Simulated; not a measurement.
Species: Ds I. Configuration: [Rn] 5f14 6d9 7s1 (a chosen configuration; the ground configuration is not known). All-electron calculation, scalar-relativistic Kohn-Sham, XLYP, spin-polarised, spherical densities, point nucleus; open shells are filled with parallel spins first (spin-orbit coupling, left out, can overturn this in heavy ions). Program: a radial shooting solver on a logarithmic mesh with Libxc functionals.

Unscreened Slater integrals over Kohn-Sham orbitals (cm^-1). They are taken over the spin-up orbitals.

\begin{tabular}{lr}
integral & value \\ \hline
F0(6d,6d) & 102680 \\
F2(6d,6d) & 52977 \\
F4(6d,6d) & 34893 \\
F0(6d,7s) & 84641 \\
G2(6d,7s) & 31386 \\
F0(6d,6p) & 121960 \\
F2(6d,6p) & 57062 \\
G1(6d,6p) & 62371 \\
G3(6d,6p) & 39043 \\
F0(6d,5f) & 131720 \\
F2(6d,5f) & 36653 \\
F4(6d,5f) & 17814 \\
G1(6d,5f) & 12485 \\
G3(6d,5f) & 11020 \\
G5(6d,5f) & 8829.8 \\
F0(7s,7s) & 75406 \\
F0(7s,6p) & 92936 \\
G1(7s,6p) & 10125 \\
F0(7s,5f) & 97117 \\
G3(7s,5f) & 3752.1 \\
F0(6p,6p) & 160360 \\
F2(6p,6p) & 87748 \\
F0(6p,5f) & 188160 \\
F2(6p,5f) & 76192 \\
G2(6p,5f) & 37626 \\
G4(6p,5f) & 29776 \\
F0(5f,5f) & 263310 \\
F2(5f,5f) & 133950 \\
F4(5f,5f) & 89184 \\
F6(5f,5f) & 66227 \\
\end{tabular}

Derived for the open shells (J is the average intra-shell exchange parameter used in DFT+U). 6d: Racah B = F2/49 - 5 F4/441 = 685.6 cm^-1, C = 35 F4/441 = 2769 cm^-1, C/B = 4.04, F4/F2 = 0.659, J = (F2 + F4)/14 = 6276 cm^-1.

Run time: the calculation behind this needed 0.42 s (wall time) on one thread (processor not recorded).
